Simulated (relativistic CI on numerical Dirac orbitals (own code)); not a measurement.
Calculated at this level of theory: Dirac-Coulomb-Breit CI, separate exchange-only KLI orbitals for each configuration, model QED, unscaled Slater integrals (own radial code, finite nucleus).

The strongest absorption lines from the ground level of an ion, among the configurations computed and to levels below about 544 eV (vacuum wavelength in Å, gf): 23.266 (0.16), 23.312 (6.1), 23.504 (0.24), 23.704 (2.7), 23.716 (0.38), 23.910 (0.089), 23.936 (1.6), 24.272 (0.055).

(1) Which ion is it?
A. Rf⁵⁵⁺
B. Lv⁶⁷⁺
C. Ds⁶¹⁺
D. Lv⁶⁹⁺

Results:

(1) B. Lv⁶⁷⁺ has 49 electrons and the ground level 4s2.4p6.4d10.4f3 4I°_9/2; the strongest line goes to 4s2.4p6.4d9.4f4 4K_11/2. The pattern of lines fixes the number of electrons, and along that sequence the line energies rise steadily with the charge (about as its square where n changes within one kind of shell, about linearly where n is kept but much faster in heavy ions where fine structure, which grows about as Z⁴, sets the gap, and irregularly where shells cross), which fixes Z. Configurations outside the model, such as inner-shell arrays, can give stronger lines. At this charge energies of transitions that change n are usually good to better than 1 %, and those within a shell (Δn = 0) to a few per cent.

LS names give the leading component of a level, which can be under half, so a name can repeat, a term be missing and a line seem to break the LS rules.

Time and hardware: the run behind this took 1.4 s of wall time on one thread (processor not recorded).
